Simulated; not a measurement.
Reaction (redistribution): `[SiH3][CH2][AlH][SiH2]Cl` + `F[SiH2]Cl` → `[SiH3][CH2][AlH][Cl]` + `F[SiH2][SiH2]Cl`

Isolated molecules relaxed with PBE0-D4/def2-TZVP; ΔE leaves out vibrations. CCSD(T)/CBS adds triple-zeta CCSD(T) − MP2 to the extrapolated MP2 energy (def2 sets, frozen cores). This one scheme is used for every species. DFT in def2-TZVPP. B3LYP here is the variant with VWN-RPA as its local correlation; programs differ in this. One conformer a species, not always the lowest. Close contacts that the SMILES don't draw, and that count in the energies: Cl···Al 2.50 Å in `[SiH3][CH2][AlH][SiH2]Cl`.

CCSD(T)/CBS gives -13.7 kcal/mol.

Another level gave -12.0 kcal/mol. Which?
A. ωB97M-V/def2-TZVPP
B. r2SCAN/def2-TZVPP
C. B3LYP/def2-TZVPP
D. SCS-MP2/def2-TZVPP

A. ωB97M-V -12.0, B3LYP -16.3, SCS-MP2/def2-TZVPP -14.3, r2SCAN -13.2 kcal/mol.

Largest T1 diagnostic among the species: 0.011.

In def2-TZVPP, CCSD(T) changes the Hartree–Fock value by +7.1 kcal/mol (the triples alone add +1.2 kcal/mol) and MP2 changes it by +7.3 kcal/mol. The D4 term adds +2.1 kcal/mol with B3LYP and +1.1 kcal/mol with PBE0; it sums over pairs of atoms, weighted by their polarisabilities, and B3LYP, whose exchange is more repulsive, gets the larger term. From PBE to PBE0 (25 % exact exchange), in def2-TZVPP and without D4, ΔE moves by −0.9 kcal/mol.

CCSD(T)/CBS has its own doubt, a few kJ/mol and more with outer-core shells, so smaller differences from it don't rank the levels.

Wall-clock times of runs on species here (5 to 13 atoms): PBE0-D4/def2-TZVPP single point (4 runs), 2.5 to 8.5 s each on 2 to 4 threads; CCSD(T)/def2-TZVPP single point (4 runs), 6.5 s to 17 min each on 2 to 4 threads, plus one NVIDIA H100 GPU for one of the runs. They ran on various AMD EPYC, Arm Neoverse and Intel Xeon processors. The hosts and some GPUs were shared, and the program was a development build.
